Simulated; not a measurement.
The numbers below are computed, except where a source is named.
Species: the californium ion Cf40+. Configuration: [Xe] 4f1 5d1 6s2 (not the ground configuration).

Level of theory: scalar-relativistic Kohn-Sham, PBE, spin-polarised, spherical densities, finite nucleus; open shells are filled with parallel spins first (spin-orbit coupling, left out, can overturn this in heavy ions); Fermi nuclear charge, rms radius 5.84 fm (estimated from 0.836 A^(1/3) + 0.57 fm) (a radial shooting solver on a logarithmic mesh with Libxc functionals).

Energy parts (hartree):
| part | energy |
|---|---|
| total | -31804.5457 |
| kinetic | 38708.4083 |
| electron-nucleus | -77840.4575 |
| Hartree | 7776.2745 |
| exchange-correlation | -448.7710 |

Orbitals (lengths in bohr, moments of r in powers of bohr):
| orbital | occ. | eigenvalue (hartree) | <1/r> |
|---|---|---|---|
| 1s up | 1 | -5045.594 | 138.0 |
| 1s down | 1 | -5045.593 | 138.0 |
| 2s up | 1 | -1022.001 | 32.56 |
| 2s down | 1 | -1021.979 | 32.56 |
| 2p up | 3 | -841.8859 | 26.19 |
| 2p down | 3 | -841.8661 | 26.19 |
| 3s up | 1 | -313.5765 | 11.99 |
| 3s down | 1 | -313.4957 | 11.99 |
| 3p up | 3 | -264.1117 | 10.22 |
| 3p down | 3 | -264.0235 | 10.23 |
| 3d up | 5 | -225.6478 | 9.399 |
| 3d down | 5 | -225.5722 | 9.401 |
| 4s up | 1 | -125.9799 | 5.540 |
| 4s down | 1 | -125.8653 | 5.537 |
| 4p up | 3 | -108.6891 | 4.864 |
| 4p down | 3 | -108.5853 | 4.861 |
| 4d up | 5 | -93.63389 | 4.473 |
| 4d down | 5 | -93.52645 | 4.470 |
| 4f up | 1 | -79.85910 | 4.196 |
| 4f down | 0 | -79.73036 | 4.195 |
| 5s up | 1 | -63.59447 | 2.948 |
| 5s down | 1 | -63.48313 | 2.948 |
| 5p up | 3 | -56.56102 | 2.646 |
| 5p down | 3 | -56.44986 | 2.645 |
| 5d up | 1 | -49.96853 | 2.443 |
| 5d down | 0 | -49.85922 | 2.441 |
| 5f up | 0 | -43.80921 | 2.273 |
| 5f down | 0 | -43.70338 | 2.272 |
| 6s up | 1 | -38.21044 | 1.803 |
| 6s down | 1 | -38.15904 | 1.800 |
| 6p up | 0 | -34.78931 | 1.649 |
| 6p down | 0 | -34.74531 | 1.647 |
| 7s up | 0 | -25.60727 | 1.223 |
| 7s down | 0 | -25.58327 | 1.221 |

The highest occupied level is 6s down at -1038.4 eV. The configuration is held as typed, so some empty levels lie below it. The spin density at the nucleus is -12.55 e/bohr^3 (1s -1.74, 2s -23.74, 3s -78.00, 4s 68.65, 5s -9.45, 6s 31.73). The electron density at the nucleus is 1.153e+07 e/bohr^3 (large components only). Summed over all electrons, <r^2> = 6.557 bohr^2, which gives a Langevin (diamagnetic) susceptibility term of -5.19 x 10^-6 cm^3/mol. Spin moment in Bohr magnetons: 2. The density falls to 0.001 e/bohr^3 at r = 1.56 bohr.

Time and hardware: the run behind this took 0.34 s of wall time on one thread (processor not recorded).
